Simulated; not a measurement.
Results of a calculation; reference values are marked as such.
Initial-state core-level shifts of neutral protactinium when its valence configuration changes from [Rn] 5f2 6d1 7s2. Level of theory: Dirac Kohn-Sham, PBEsol, spin-unpolarised, spherical densities, finite nucleus; open shells fill j = l - 1/2 first; Fermi nuclear charge, rms radius 5.6995 fm (a radial shooting solver on a logarithmic mesh with Libxc functionals). Shifts are changes of the shell-averaged eigenvalues in eV (positive: less bound); the change of the density at the nucleus, which sets a Mossbauer isomer shift, is in e/bohr^3, on a base of 5.715e+06.

5f1 6d2 7s2: 2p -4.203; 3d -4.555; 4d -4.504; 6p -1.937; density at nucleus +114.3
5f2 6d2 7s1: 2p +0.932; 3d +0.918; 4d +0.913; 6p +0.886; density at nucleus -146.5
5f1 6d1 7s2 7p1: 2p -6.583; 3d -6.927; 4d -6.862; 6p -4.076; density at nucleus +172.9
5f2 7s2 7p1: 2p -2.152; 3d -2.133; 4d -2.125; 6p -2.029; density at nucleus +50.1
5f4 7p1: 2p +4.179; 3d +4.584; 4d +4.559; 6p +1.649; density at nucleus -363.4
5f2 6d1 7s1 7p1: 2p -0.979; 3d -0.976; 4d -0.978; 6p -0.978; density at nucleus -118.8
5f4 6d0.5 7p0.5: 2p +4.012; 3d +4.381; 4d +4.356; 6p +1.675; density at nucleus -359.9
5f2 6d0.5 7s1 7p1.5: 2p -2.015; 3d -2.004; 4d -2.003; 6p -1.951; density at nucleus -100.9

Cost: 9 timed runs behind this needed 0.19 to 0.74 s of wall time each (median 0.22 s), on one thread (processor not recorded).
